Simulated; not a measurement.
C6H14B, charge +1, singlet, at a GFN2-xTB geometry (a state made from the parent by changing its charge). Base run: PBE0/STO-3G run with an electronic-structure code.

Input for the program:
Input:
```yaml
crystal:
  periodic: [false, false, false]
  atoms:
    - {symbol: C, position_ang: [-2.32616295, -1.08860947, 0.55634532]}
    - {symbol: C, position_ang: [-1.34362970, -0.70306038, -0.43238568]}
    - {symbol: B, position_ang: [0.05146524, -0.22426820, -0.22094325]}
    - {symbol: C, position_ang: [0.35849703, 1.32689589, -0.03041121]}
    - {symbol: C, position_ang: [-0.80759632, 2.28514476, 0.15813104]}
    - {symbol: C, position_ang: [1.29928609, -1.21794760, -0.21644164]}
    - {symbol: C, position_ang: [2.67752649, -0.61603859, -0.00734129]}
    - {symbol: H, position_ang: [-1.94350072, -1.10742686, 1.57286319]}
    - {symbol: H, position_ang: [-3.18105641, -0.40227735, 0.49152355]}
    - {symbol: H, position_ang: [-2.77147817, -2.05409315, 0.29082265]}
    - {symbol: H, position_ang: [-1.71325019, -0.72706126, -1.45692747]}
    - {symbol: H, position_ang: [0.92898514, 1.61354039, -0.91999808]}
    - {symbol: H, position_ang: [1.05139283, 1.42536779, 0.80877176]}
    - {symbol: H, position_ang: [-1.47378036, 2.28506970, -0.70048760]}
    - {symbol: H, position_ang: [-0.41937976, 3.29461408, 0.28059690]}
    - {symbol: H, position_ang: [-1.38192065, 2.04476944, 1.04908082]}
    - {symbol: H, position_ang: [1.28050917, -1.75765258, -1.16725081]}
    - {symbol: H, position_ang: [1.10899677, -1.96940341, 0.55507275]}
    - {symbol: H, position_ang: [3.42028447, -1.41076326, -0.05522584]}
    - {symbol: H, position_ang: [2.76733441, -0.14169839, 0.96624108]}
    - {symbol: H, position_ang: [2.92201324, 0.11004846, -0.77774603]}
basis:
  gaussian:
    orbitals: STO-3G
hamiltonian:
  xc: pbe0
total_charge: 1
```

The bond that is stretched is that between atoms 8 and 1. A test that says stable can miss a lower solution.

The base run was repeated with changes; each row names its change, and settings that it needs were set with it.

| change | ΔE vs base (kcal/mol) | <S^2> | stability test says |
|---|---|---|---|
| base | 0.000 | 0.000 | minimum (restricted orbitals) |
| spin_polarized = on; lower_state_search = off | 0.000 | 0.000 | undecided (no full test) |
| spin_polarized = on; lower_state_search = standard | 0.000 | 0.000 | minimum |
| bond × 1.25 | 21.80 | 0.000 | minimum (restricted orbitals) |
| spin_polarized = on; lower_state_search = off; bond × 1.25 | 21.80 | 0.000 | undecided (no full test) |
| spin_polarized = on; lower_state_search = standard; bond × 1.25 | 21.80 | 0.000 | minimum |
| bond × 1.5 | 63.2 | 0.000 | minimum (restricted orbitals) |
| spin_polarized = on; lower_state_search = off; bond × 1.5 | 63.2 | 0.000 | undecided (no full test) |
| spin_polarized = on; lower_state_search = standard; bond × 1.5 | 63.2 | 0.000 | minimum |
| bond × 1.8 | 111.9 | 0.000 | minimum (restricted orbitals) |
| spin_polarized = on; lower_state_search = off; bond × 1.8 | 111.9 | 0.000 | undecided (no full test) |
| spin_polarized = on; lower_state_search = standard; bond × 1.8 | 110.8 | 0.249 | minimum |
| bond × 2.2 | 160.9 | 0.000 | minimum (restricted orbitals) |
| spin_polarized = on; lower_state_search = off; bond × 2.2 | 160.9 | 0.000 | undecided (no full test) |
| spin_polarized = on; lower_state_search = standard; bond × 2.2 | 136.0 | 0.831 | minimum |
| bond × 3.0 | 206.3 | 0.000 | minimum (restricted orbitals) |
| spin_polarized = on; lower_state_search = off; bond × 3.0 | 143.7 | 0.995 | undecided (no full test) |
| spin_polarized = on; lower_state_search = standard; bond × 3.0 | 143.7 | 0.995 | minimum |

Where a bond breaks into two radicals, a solution with restricted orbitals usually stops being the lowest and lies too high; an unrestricted one lies lower at the price of spin contamination, which <S^2> shows.
